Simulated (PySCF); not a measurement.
Gas-phase reaction: 3 TiCl₄.NH₃ + N ⇌ 3 TiCl₃NH₂ + 3 Cl + NH₃

Computed with PySCF and rigid-rotor harmonic-oscillator thermochemistry at 1 bar. † marks an energy on the PBE0/def2-TZVP geometry and frequencies. MP2 freezes the core. Open shells (unrestricted): N (multiplicity 4), Cl (multiplicity 2); the rest are closed-shell singlets. Spin-orbit splitting is ignored; it lowers the true energy and changes the entropy of Cl. Adducts (TiCl₄.NH₃) have no counterpoise correction, and HF, PBE, BLYP, B3LYP and PBE0 lack dispersion. TiCl₄.NH₃, TiCl₃NH₂: computed as isolated molecules; such fragments, hydroxides, amides, oligomers or adducts are transient or little studied in the gas. MP2 isn't extrapolated to the basis-set limit.

ωB97M-V/def2-TZVP† gives ΔH°(298 K) = 498 kJ.

Task: What do MP2/def2-TZVPP†, MP2/def2-SVP†, PBE/def2-TZVP† give?

Result: MP2/def2-TZVPP†: 536 kJ; MP2/def2-SVP†: 549 kJ; PBE/def2-TZVP†: 456 kJ. For scale, ΔH°(298 K) is 498 kJ at this level, 475 kJ at ωB97X-V/def2-TZVP†, and runs from 374 to 585 kJ over the 17 levels computed.
